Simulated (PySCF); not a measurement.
# Structure from NMR data

Molecular formula: C2H9FOSi2. Simulated spectra:

¹H NMR (400 MHz, computed): δ 5.82 (m, 1H), 3.93 (m, 1H), 3.88 (m, 1H), 3.76 (s, 3H), 3.52 (m, 3H).

¹³C{¹H} NMR (computed): δ 118.3 (CH), 59.4 (CH3).

Gas phase, equivalent nuclei averaged, non-relativistic, a single conformation. Geometry from GFN2-xTB; PBE0/pcSseg-1 with gauge-including orbitals; PySCF 2.14.

Referencing at the same level of theory: ¹H, ¹³C vs TMS.

**Question.** Which candidate is it?
A. CO[C@@H](F)[SiH2][SiH3]
B. C[SiH2]O[Si@@H](C)F
C. C[SiH2]O[SiH2]CF

**Answer.** A. 

- The formula gives 0 degrees of unsaturation.
- 2 carbon signals for 2 carbons: no two carbons are equivalent.
- Carbon types of the structure: 1 × CH, 1 × CH3, leaving 5 H on heteroatoms.
- δC 118.3: sp3 CH bonded to F and O and Si; 2 electronegative neighbours deshield it.
- δC 59.4: methyl carbon bonded to O; deshielded by the electronegative neighbour.
- δH 5.82: hydrogen on an sp3 CH bonded to F and O and Si; its carbon carries F and O, which withdraws density.
- δH 3.93, 3.88: hydrogen on a silicon bonded to C, Si.
- δH 3.76: hydrogen on a methyl carbon bonded to O; its carbon carries O, an electronegative neighbour.

The others: C[SiH2]O[Si@@H](C)F has carbons computed at 1.0, 0.6, with a different DEPT pattern; C[SiH2]O[SiH2]CF would give 4 signals for carbon-bound and other non-exchanging H, not 5.

Splittings by ¹⁹F in the carbon and heteronuclear signals aren't shown, as no couplings were computed. Shifts are as computed. Against solution values, carbons near 30 ppm lie about +3 ppm off and those near 130 ppm about +5 ppm. Of 1211 compounds with measured shifts, 218 miss one by over three times the rms of a fit or turn the order of signals round; such compounds aren't used in these exercises. No couplings were computed; multiplicities are counted from neighbouring protons, with m where these are inequivalent, close in shift, in a saturated or five-membered ring or joined by F or P, and br s for small geminal =CH2 splittings.

Run times: 3 timed runs behind this (PBE0/pcSseg-1 NMR shielding; inputs of 15 atoms) took 28 to 34 s of wall time each, on one thread of Arm Neoverse N1 or Arm Neoverse V2 (where recorded). Some hosts were shared with other jobs, which can slow a run.
